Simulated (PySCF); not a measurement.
H$_{8}$Ga$_{2}$N$_{2}$, singlet, at a GFN2-xTB geometry (such geometries of metal compounds can be far from the true shape); BHANDHLYP/STO-3G (PySCF).

Input for PySCF:
```python
from pyscf import gto, scf, dft

mol = gto.M(
    atom='''
Ga    1.43325674   -0.04914120   -0.01242721
Ga   -1.43330578    0.04905814    0.00469389
N     0.04892703    1.42856293   -0.00184163
H     0.06542587    2.05140408   -0.81181597
H     0.07482363    2.04206859    0.81518357
H     2.19582426   -0.06052477    1.32822993
H     2.14622730   -0.08849423   -1.37917965
N    -0.04875191   -1.42826630    0.02946082
H    -0.07543448   -2.06835750   -0.76667550
H    -0.06420360   -2.02407951    0.85973660
H    -2.17881498    0.08933648    1.35435831
H    -2.16355380    0.05914519   -1.35343865
''',
    basis='sto-3g',
    verbose=4,
)

mf = dft.RKS(mol)
mf.xc = 'bhandhlyp'
mf.kernel()
mf.analyze()
```

Question: What does PySCF print? Leave out banner, timings and long lists.

Answer: 
```
PySCF version 2.14.0

[INPUT] verbose = 4
[INPUT] num. atoms = 12
[INPUT] num. electrons = 84
[INPUT] charge = 0
[INPUT] spin (= nelec alpha-beta = 2S) = 0
[INPUT] symmetry False subgroup None
[INPUT] Mole.unit = angstrom
[INPUT] Symbol           X                Y                Z      unit          X                Y                Z       unit  Magmom
[...]
nuclear repulsion = 555.992698196268
number of shells = 30
number of NR pGTOs = 162
number of NR cGTOs = 54
basis = sto-3g
ecp = {}

******** <class 'pyscf.dft.rks.RKS'> ********
method = RKS
initial guess = minao
damping factor = 0
level_shift factor = 0
DIIS = <class 'pyscf.scf.diis.CDIIS'>
diis_start_cycle = 1
diis_space = 8
diis_damp = 0
SCF conv_tol = 1e-09
SCF conv_tol_grad = None
SCF max_cycles = 50
direct_scf = True
direct_scf_tol = 1e-13
XC library pyscf.dft.libxc version 7.1.2
    S. Lehtola, C. Steigemann, M. J. T. Oliveira, and M. A. L. Marques,  SoftwareX 7, 1–5 (2018)
XC functionals = bhandhlyp
    A. D. Becke,  J. Chem. Phys. 98, 1372 (1993)
    Defined through Gaussian implementation.
radial grids:
    Treutler-Ahlrichs [JCP 102, 346 (1995); DOI:10.1063/1.469408] (M4) radial grids

becke partition: Becke, JCP 88, 2547 (1988); DOI:10.1063/1.454033
pruning grids: <function nwchem_prune>
grids dens level: 3
symmetrized grids: False
atomic radii adjust function: <function treutler_atomic_radii_adjust>
small_rho_cutoff = 0
Set gradient conv threshold to 3.16228e-05
Initial guess from minao.
tot grids = 148080
init E= -3912.90021456565
[...]
cycle= 1 E= -3917.09841943519  delta_E= -4.2  |g|= 0.79  |ddm|= 3.86
[...]
cycle= 2 E= -3915.96321780193  delta_E= 1.14  |g|= 2.51  |ddm|= 5.16
[...]
cycle= 3 E= -3917.41016105064  delta_E= -1.45  |g|= 0.252  |ddm|= 3.44
[...]
cycle= 4 E= -3917.42814006586  delta_E= -0.018  |g|= 0.0901  |ddm|= 0.44
[...]
cycle= 5 E= -3917.4308109298  delta_E= -0.00267  |g|= 0.0107  |ddm|= 0.14
[...]
cycle= 6 E= -3917.43094039704  delta_E= -0.000129  |g|= 0.00408  |ddm|= 0.0535
[...]
cycle= 7 E= -3917.43096761056  delta_E= -2.72e-05  |g|= 0.000951  |ddm|= 0.0306
[...]
cycle= 8 E= -3917.43096953793  delta_E= -1.93e-06  |g|= 0.00023  |ddm|= 0.00939
[...]
cycle= 9 E= -3917.43096963034  delta_E= -9.24e-08  |g|= 4.25e-05  |ddm|= 0.00187
[...]
cycle= 10 E= -3917.4309696344  delta_E= -4.05e-09  |g|= 4.85e-06  |ddm|= 0.000453
[...]
cycle= 11 E= -3917.43096963443  delta_E= -3.09e-11  |g|= 1.71e-06  |ddm|= 3.22e-05
[...]
Extra cycle  E= -3917.43096963443  delta_E= -3.64e-12  |g|= 1.48e-06  |ddm|= 6.99e-06
converged SCF energy = -3917.43096963443
**** SCF Summaries ****
Total Energy =                       -3917.430969634430767
Nuclear Repulsion Energy =             555.992698196268293
One-electron Energy =                -6594.373550575390254
Two-electron Energy =                 2120.949882744691422
Two-electron Coulomb Energy =         2289.004563506265640
DFT Exchange-Correlation Energy =     -168.054680761574161
HOMO-LUMO gap [eV] =                     8.528052033147302
**** MO energy ****
[...]
 ** Mulliken pop on meta-lowdin orthogonal AOs  **
 ** Mulliken pop  **
 ** Mulliken atomic charges  **
charge of    0Ga =      0.11990
charge of    1Ga =      0.11990
charge of    2N =     -0.25423
charge of    3H =      0.15015
charge of    4H =      0.14981
charge of    5H =     -0.08304
charge of    6H =     -0.08260
charge of    7N =     -0.25423
charge of    8H =      0.15015
charge of    9H =      0.14981
charge of   10H =     -0.08304
charge of   11H =     -0.08260
Dipole moment(X, Y, Z, Debye):  0.00051,  0.00086,  0.08054
```
